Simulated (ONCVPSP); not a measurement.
# Cutoff test, U, ONCV

* Element: U
* Generator: ONCVPSP 4.0.1
* Type: optimised norm-conserving Vanderbilt (ONCV)
* Functional: revPBE
* Relativity: scalar-relativistic
* Frozen core: [Xe] 4f14 5d10
* Valence charge: 14
* Reference configuration: 5f2 6s2 6p6 6d2 7s2
* Partial waves: 6s+7s: rc 2.15 bohr, ncon 4, nbas 8, qcut 5.8 1/bohr, 2 projectors; 6p: rc 1.95 bohr, ncon 3, nbas 7, qcut 5.1 1/bohr, 2 projectors, debl 3.3 Ha; 6d: rc 3.95 bohr, ncon 4, nbas 9, qcut 3.6 1/bohr, 1 projector; 5f: rc 1.85 bohr, ncon 3, nbas 8, qcut 10.2 1/bohr, local
* Local potential: the f channel
* Core correction: Teter function, fcfact 4.5, rcfact 1

Problem. For each optimised wave give the share of its norm inside rc, the residual kinetic energy above qcut (Ha) and the cutoffs (Ha) for errors of 10, 1, 0.1 and 0.01 mHa per electron.

Solution.

```tsv
wave	norm inside rc	residual KE	10 mHa	1 mHa	0.1 mHa	0.01 mHa
6s	0.925	2.9e-06	9.6	12.2	14.2	16.4
7s	0.062	2.8e-06	8.1	11.3	13.8	16.1
6p	0.655	2.1e-04	8.1	11.1	20.1	58.1
p projector 2	0.105	1.1e-03	10.2	13.5	36.3	57.8
6d	0.806	1.4e-06	3.3	4.4	5.1	5.9
5f	0.804	5.5e-08	30.5	36.5	41.2	45.2
```

The occupied waves need 36 Ha and 41 Ha for 1 and 0.1 mHa. Note: ghosts flagged at negative energy: s at -99.3 eV; GHOST(+) flagged for d at 16.1 eV, p at 72.6 eV, s at 491.2 eV. A true bound ghost makes a file unfit for plane-wave use.

The ONCVPSP run behind this took 5.2 s on one thread (processor not recorded).
